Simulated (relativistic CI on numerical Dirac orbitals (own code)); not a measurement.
Radial Dirac CI calculation of Eu21+.

Command:

```sh
python run_levels.py task.json out
```

Input:

```
atom Eu  Z=63  charge=21  electrons=42
nucleus A=153  rms_radius_fm=5.1115
hamiltonian dirac-coulomb  breit=on  qed=on  c_scale=1
orbitals kli  potential=per-configuration
slater_scale 1
correlation none
mixing on
grid step=0.04 r_max=6.8
scf mixing=0.4 start=green max_iterations=150 tolerance=2e-08 node_fill=0.05
configurations
  [Kr] 4d6
end
```

Output:

```
SCF 1: [Kr] 4d6
 iter      energy (Ha)   residual   last orbital (Ha)
    1    -10526.954437   5.66e+00    -43.44737
    2    -10633.148041   2.91e+00    -33.15271
    3    -10669.045665   1.99e-01    -24.63900
    4    -10669.203140   1.13e-01    -24.96283
    5    -10669.244832   4.18e-03    -24.58708
    6    -10669.245029   6.12e-04    -24.58187
    7    -10669.245053   5.44e-05    -24.57874
    8    -10669.245054   4.21e-06    -24.57893
    9    -10669.245054   1.83e-06    -24.57893
   10    -10669.245054   7.55e-09    -24.57892
orbital energies (Ha): 3p3/2 -74.9576  3d3/2 -63.9088  3d5/2 -62.8410  4s -32.9492  4p1/2 -30.3728  4p3/2 -29.1133  4d3/2 -24.8327  4d5/2 -24.5789
configuration averages (Ha): Dirac-Coulomb, Breit, QED
  4d6                         -10669.245054    9.784308    6.578834
levels: no., configuration, term, J, E (cm-1), weight
   1 4d6                    5D   4                0.0  0.65
   2 4d6                    3P   2            18917.7  0.40
   3 4d6                    5D   3            35160.5  0.85
   4 4d6                    5D   0            40926.7  0.55
   5 4d6                    5D   1            45789.9  0.72
   6 4d6                    3H   4            53191.0  0.25
   7 4d6                    3G   5            69600.0  0.54
   8 4d6                    3H   6            69979.9  0.77
   9 4d6                    3F   2            82525.5  0.41
  10 4d6                    3F   3            84252.4  0.40
  11 4d6                    3P   2            90823.3  0.35
  12 4d6                    3H   4           107154.0  0.38
  13 4d6                    1S   0           108525.0  0.53
  14 4d6                    3D   1           109791.3  0.66
lowest total energy -10653.423229 Ha
end: converged
```

Against the reference input this run has: grid step 0.04. The reference run ends at -10653.423812 Ha with Breit and QED terms.
